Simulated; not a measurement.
Ru3+, 41 electrons, occupied as [Ar] 3d10 4s1.75 4p6 4d5 5s0.25 (fractional occupations, a model configuration).

All-electron calculation, non-relativistic Kohn-Sham, AM05, spin-polarised, spherical densities, point nucleus; open shells are filled with parallel spins first (spin-orbit coupling, left out, can overturn this in heavy ions); relativity is left out, which matters for an element this heavy. Program: a radial shooting solver on a logarithmic mesh with Libxc functionals.

Energy parts (eV):
part                       energy
total                 -120724.970
kinetic                120653.594
electron-nucleus      -286056.483
Hartree                 48098.434
exchange-correlation    -3420.515

Orbitals (lengths in bohr, moments of r in powers of bohr):
1s up: occ. 1; eigenvalue (eV) -21343.91; <r^4> 6.541e-06; <1/r> 43.45
1s down: occ. 1; eigenvalue (eV) -21343.82; <r^4> 6.541e-06; <1/r> 43.45
2s up: occ. 1; eigenvalue (eV) -3046.203; <r^4> 0.001225; <1/r> 9.829
2s down: occ. 1; eigenvalue (eV) -3045.274; <r^4> 0.001224; <1/r> 9.830
2p up: occ. 3; eigenvalue (eV) -2822.129; <r^4> 0.0008155; <1/r> 9.830
2p down: occ. 3; eigenvalue (eV) -2821.416; <r^4> 0.0008151; <1/r> 9.832
3s up: occ. 1; eigenvalue (eV) -564.8823; <r^4> 0.05991; <1/r> 3.445
3s down: occ. 1; eigenvalue (eV) -564.2637; <r^4> 0.05964; <1/r> 3.446
3p up: occ. 3; eigenvalue (eV) -477.0399; <r^4> 0.06093; <1/r> 3.359
3p down: occ. 3; eigenvalue (eV) -476.3527; <r^4> 0.06057; <1/r> 3.360
3d up: occ. 5; eigenvalue (eV) -315.2086; <r^4> 0.05908; <1/r> 3.194
3d down: occ. 5; eigenvalue (eV) -314.2711; <r^4> 0.05852; <1/r> 3.195
4s up: occ. 1; eigenvalue (eV) -109.3461; <r^4> 2.200; <1/r> 1.314
4s down: occ. 0.75; eigenvalue (eV) -105.1150; <r^4> 2.181; <1/r> 1.320
4p up: occ. 3; eigenvalue (eV) -82.7776; <r^4> 3.116; <1/r> 1.206
4p down: occ. 3; eigenvalue (eV) -78.4498; <r^4> 3.116; <1/r> 1.211
4d up: occ. 5; eigenvalue (eV) -40.7202; <r^4> 9.126; <1/r> 0.9401
4d down: occ. 0; eigenvalue (eV) -36.4094; <r^4> 10.22; <1/r> 0.9326
5s up: occ. 0.25; eigenvalue (eV) -29.2000; <r^4> 72.62; <1/r> 0.5172

The highest occupied level is 5s up at -29.200 eV. The configuration is held as typed, so some empty levels lie below it. Virial ratio -V/T = 2.00059. The spin density at the nucleus is 24.59 e/bohr^3 (1s 0.04, 2s -0.68, 3s -0.08, 4s 21.49, 5s 3.82). The density falls to 0.001 e/bohr^3 at r = 3.33 bohr. The electron density at the nucleus is 5.94e+04 e/bohr^3. Spin moment in Bohr magnetons: 5.5.

Run on one thread of a shared host, so times are rough (Intel(R) Xeon(R) Platinum 8375C CPU @ 2.90GHz): 0.18 s of CPU time, 0.18 s wall, 14 iterations on 2501 mesh points.
